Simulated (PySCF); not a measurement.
Cost against size for one kind of job: PBE0-D3(BJ)/def2-SVP geometry optimisation, gas phase (PySCF); work: geometry optimisation from a GFN2-xTB start. Hardware: one thread of an Arm Neoverse V1, no GPU, on a shared host. Other jobs ran on the host; a repeat could differ by tens of per cent or more.

```csv
species (SMILES),atoms,electrons,basis functions,SCF cycles,gradient evaluations,wall time
C=C[SiH2]O,10,40,90,55,9,21 s
O=C(Cl)/C=C/Cl,8,62,102,35,5,14 s
[O]N1[C@H]2CC[C@@H]1CC2 (doublet state),18,61,162,58,7,?
Cc1cccc(C#N)c1C#N,17,74,184,36,5,?
Nc1ccc(C[SiH3])cc1,20,74,185,34,5,?
[SiH3]O[SiH2]O[SiH2]n1ccnc1,20,100,202,127,18,8.2 min
```

Task: Estimate the withheld figures.

Result: `[O]N1[C@H]2CC[C@@H]1CC2`: 2.2 min; `Cc1cccc(C#N)c1C#N`: 89 s; `Nc1ccc(C[SiH3])cc1`: 96 s.

Task: With all rows, how does the wall time grow with the number of basis functions N?

Result: A straight line through log(time) against log(N) has slope 3.4 between N = 90 and 202, and the rows scatter about it by a factor of about 1.9 (standard error of the fit). This is a fit to these rows, whose iteration counts differ, not the method's formal scaling.

Task: Which species took longest, and how many times the shortest run?

Result: `[SiH3]O[SiH2]O[SiH2]n1ccnc1`, at 8.2 min: about 35 times the shortest (14 s).
